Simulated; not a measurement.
Computed with an electronic-structure code on PBE0-D4/def2-TZVP structures; ΔE is electronic, products minus reactants. CCSD(T)/CBS adds triple-zeta CCSD(T) − MP2 to the extrapolated MP2 energy (def2 sets, frozen cores). Functionals use def2-TZVPP. B3LYP here is the variant with VWN-RPA as its local correlation; programs differ in this. def2 core potentials past Kr. For I outer-core shells are correlated without core-valence functions, which leaves a few kJ/mol of doubt a bond. One conformer a species, not always the lowest.

Consider the formal exchange of groups at the Si–C bond: `CC([SiH3])I` + `CC(N)N[SiH3]` → `NC([SiH3])N[SiH3]` + `CC(C)I`.

| level | ΔE (kJ/mol) | difference from CCSD(T)/CBS |
| --- | --- | --- |
| ωB97X-V | 28.2 | -1.3 |
| B2PLYP | 28.6 | -0.9 |
| r2SCAN | 25.7 | -3.8 |
| PBE0 | 26.4 | -3.1 |
| B3LYP | 26.9 | -2.6 |
| HF/def2-TZVPP | 36.0 | 6.5 |
| SCS-MP2/def2-TZVPP | 31.0 | 1.5 |
| CCSD(T)/def2-TZVPP | 29.9 | 0.4 |
| HF/def2-QZVPP | 36.2 | 6.7 |
| MP2/CBS(def2) | 30.4 | 0.9 |
| CCSD(T)/CBS | 29.5 | 0 |

Largest T1 diagnostic among the species: 0.011.

From PBE to PBE0 (25 % exact exchange), in def2-TZVPP and without D4, ΔE moves by +3.7 kJ/mol. In def2-TZVPP, CCSD(T) changes the Hartree–Fock value by −6.1 kJ/mol (the triples alone add −1.0 kJ/mol) and MP2 changes it by −5.3 kJ/mol.

CCSD(T)/CBS has its own doubt, a few kJ/mol and more with outer-core shells, so smaller differences from it don't rank the levels.

Wall-clock times of runs on species here (11 to 15 atoms): PBE0-D4/def2-TZVPP single point (4 runs), 2.2 to 8 s each on 2 to 4 threads, plus one NVIDIA H100 GPU for one of the runs; CCSD(T)/def2-TZVPP single point (4 runs), 10 s to 18 min each on 2 to 4 threads, plus one NVIDIA H100 GPU for one of the runs. They ran on various AMD EPYC and Arm Neoverse processors. The hosts and some GPUs were shared with other jobs. The program was a development build.
